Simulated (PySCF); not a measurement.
ClCrO2 (SMILES [O]=[Cr+](=[O])[Cl]), charge +1, singlet, at a GFN2-xTB geometry (such geometries of metal compounds can be far from the true shape) (the multiplicity is a formal guess). Base run: R2SCAN/3-21G (PySCF).

Geometry (Å):
```xyz
4

Cr     0.3055    -0.0173     0.3944
O      1.4990    -0.6885    -0.3248
O     -0.5428    -0.9927     1.2435
Cl    -0.8813     0.8156    -0.9892
```
Charge +1, spin multiplicity 1.
All else is at PySCF's defaults.
Base energy -1646.48046 Eh.

The base run was repeated with changes; each row names its change, and settings that it needs were set with it.

```tsv
change	ΔE vs base (eV)	<S^2>	SCF cycles	outcome
base	0.00	0.000	12	converged
charge = 3; multiplicity = 1	46.37	0.000	41	converged
reference = unrestricted	-	-	50	not converged
charge = 0; multiplicity = 2; reference = restricted open-shell	[?]	0.750	13	converged
charge = 2; multiplicity = 2	18.76	0.843	21	converged
charge = 2; multiplicity = 2; reference = restricted open-shell	18.86	0.750	29	converged
charge = 1; multiplicity = 3	1.48	2.016	17	converged
charge = 2; multiplicity = 4; reference = restricted open-shell	-	-	50	not converged
charge = 1; multiplicity = 5	[?]	[?]	18	converged
charge = 1; multiplicity = 5; reference = restricted open-shell	-	-	50	not converged
charge = 2; multiplicity = 4	20.70	3.795	24	converged
charge = 0; multiplicity = 2	-10.02	0.768	15	converged
```

Q: Complete the blanks.

A: 
- charge = 0; multiplicity = 2; reference = restricted open-shell, ΔE vs base (eV): -9.99
- charge = 1; multiplicity = 5, ΔE vs base (eV): 4.68
- charge = 1; multiplicity = 5, <S^2>: 6.009

Open shells are given as the SCF converged; they aren't shown to be the lowest states, and a large step between rows can be another state.

All states are at the same geometry, so the differences are vertical. Another spin state of an ion may lie lower. Anions depend strongly on diffuse functions, and one that lies above the neutral species isn't bound at this level. A row whose <S^2> is well above S(S+1) is a mixture of spin states.
